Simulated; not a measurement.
Input:

Input:
```yaml
crystal:
  periodic: [false, false, false]
  atoms:
    - {symbol: C, position_ang: [-0.95273326, -0.39101067, 0.05280863]}
    - {symbol: C, position_ang: [0.45723761, -0.10827798, 0.51663460]}
    - {symbol: Cl, position_ang: [1.25883918, -1.79896242, 0.05950799]}
    - {symbol: Cl, position_ang: [1.14772050, 1.09116141, -0.77441006]}
    - {symbol: Cl, position_ang: [-2.08758265, 0.98740733, 0.53967869]}
    - {symbol: H, position_ang: [-1.11745911, -0.49839477, -1.02245373]}
    - {symbol: H, position_ang: [-1.33217657, -1.25918047, 0.58459201]}
basis:
  gaussian:
    orbitals: def2-TZVP
hamiltonian:
  xc: {name: PBE0}
total_charge: -1
```

Task: Which total energy does the run end on?

Result: -1457.53417 Eh (PBE0/def2-TZVP). The basis has 185 functions.

It need not be the lowest isomer of its formula. Whether it binds its extra electron was not tested at this geometry.
